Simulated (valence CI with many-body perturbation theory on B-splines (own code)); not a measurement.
**Which ion has this spectrum?**

A relativistic CI+MBPT calculation for an atom or ion with 34 electrons gives these levels (Ry):

```
J  Parity       E     g
2    even   0.000  1.32
0    even   1.134      
2     odd  21.058  1.04
0     odd  21.453      
1     odd  21.576  1.08
3     odd  21.596  1.07
4     odd  32.054  1.24
2     odd  32.695  1.21
3     odd  33.925  1.22
1     odd  34.445  1.07
2    even  42.539  0.77
0    even  43.759      
3    even  53.932  1.06
4    even  54.144  1.03
```

The energies are calculated, and their last digits are not significant.

**Question.** Which is it?
A. Mt75+
B. Rg77+
C. Ds76+
D. Bh73+

**Answer.** A. Mt75+, ground level (4s^2 4p1/2^2 4p3/2^2) J=2.

Run time: the run behind this took 12 min of wall time on one thread of Intel Xeon at 2.3 GHz. The host was shared with other jobs, which can slow a run.
